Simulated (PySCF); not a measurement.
Al2(mu-H)2(H)4 (Al2H6), SMILES [AlH3].[AlH3] (of the two monomers; the molecule is their bridged dimer), neutral, multiplicity 1.

Coordinates come from a PBE0-D3(BJ)/def2-TZVP optimisation. The isomer is the one that the SMILES or the coordinates give; other isomers of the formula were not compared.

Two levels are set side by side: PBE/def2-TZVPD (PySCF) and r2SCAN/def2-TZVPD (PySCF). Same geometry, gas phase. Differences are taken from unrounded values.

```csv
quantity,r2SCAN
orbital gap (eV),6.13
highest occupied level (eV),-7.67
lowest empty level (eV),-1.54
mean polarisability (bohr³),63.5
```

Question: What does PBE give, and how far is it from r2SCAN? (An estimate is asked for; the answer gives what the named calculation found.)

Answer: 
```csv
quantity,PBE,PBE minus r2SCAN
orbital gap (eV),5.45,-0.68
highest occupied level (eV),-7.35,0.32
lowest empty level (eV),-1.90,-0.37
mean polarisability (bohr³),66.4,2.9
```

Rough cost on one machine, each run with all the roots and properties that it gave: r2SCAN against PBE about 5 times.
